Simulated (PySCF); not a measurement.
C₂H₇AlOS. Atoms are numbered in the order given.

```xyz
12

Al    -0.4282     0.1543     0.2148
C     -1.9999     0.8178     1.1594
H     -2.9266     0.5371     0.6328
H     -1.9809     1.9177     1.2513
H     -2.0552     0.4112     2.1842
O     -0.6136    -0.7425    -1.2160
C      0.1560    -1.3926    -2.1890
H     -0.1136    -2.4625    -2.2347
H     -0.0381    -0.9534    -3.1835
H      1.2419    -1.3222    -1.9907
S      1.6350     0.5030     0.9037
H      1.2519     1.2068     1.9942
```

Geometry optimised at TPSSh-D3(BJ)/def2-SVP. The structure was generated by enumeration; whether it is a known compound was not checked. Other conformers were not sampled.

Calculation: PBE/def2-TZVP in PySCF.

Atomic charges (e):

| atom | meta-Löwdin | IAO | Mulliken |
|---|---|---|---|
| Al1 | … | 1.01 | 0.44 |
| C2 | -0.65 | -0.81 | -0.56 |
| H3 | … | 0.17 | 0.15 |
| H4 | … | 0.16 | 0.14 |
| H5 | … | 0.17 | 0.14 |
| O6 | … | -0.62 | -0.27 |
| C7 | -0.12 | -0.20 | -0.21 |
| H8 | 0.11 | 0.14 | 0.12 |
| H9 | 0.11 | 0.14 | 0.12 |
| H10 | 0.10 | 0.12 | 0.11 |
| S11 | … | -0.38 | -0.34 |
| H12 | 0.12 | 0.11 | 0.16 |

Problem. Fill in the missing entries. (Estimate from the structure and the level; the computed values follow.)

Solution. 
- Al1, meta-Löwdin: 0.87
- H3, meta-Löwdin: 0.14
- H4, meta-Löwdin: 0.14
- H5, meta-Löwdin: 0.14
- O6, meta-Löwdin: -0.59
- S11, meta-Löwdin: -0.36
